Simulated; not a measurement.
Results of a calculation; reference values are marked as such.
All-electron atom: the protactinium ion Pa3+ in [Xe] 4f14 5d10 5f2 6s1.75 6p6 7s0.25 (fractional occupations, a model configuration). Code: a radial shooting solver on a logarithmic mesh with Libxc functionals. Model: scalar-relativistic Kohn-Sham, PBEsol, spin-polarised, spherical densities, finite nucleus; open shells are filled with parallel spins first (spin-orbit coupling, left out, can overturn this in heavy ions); Fermi nuclear charge, rms radius 5.6995 fm.

Radial electron density D(r) = 4 pi r^2 rho(r):

```
   r/bohr * D(r) (the largest magnitude, 174, reaches the edge; | marks zero)
 0.003091 |                       *
 0.004223 |                              *
 0.005769 |                                     *
 0.007882 |                                        *
  0.01077 |                                        *
  0.01471 |                                    *
   0.0201 |                                    *
  0.02746 |                                            *
  0.03751 |                                                      *
  0.05124 |                                                     *
     0.07 |                                            *
  0.09564 |                                                *
   0.1307 |                                                    *
   0.1785 |                                    *
   0.2439 |                                  *
   0.3331 |                                    *
   0.4551 |                   *
   0.6218 |           *
   0.8494 |        *
     1.16 |    *
    1.585 |  *
    2.166 |*
    2.959 *
    4.042 *
    5.522 *
    7.544 *
```

D(r) has 4 maxima, at r = 0.00875, 0.0430, 0.120, 0.298 bohr, and minima at 0.0175, 0.0758, 0.213 bohr, inside which lie 1.84, 10.83, 30.15 electrons.

Time and hardware: the calculation behind this took 0.34 s on one thread (processor not recorded).
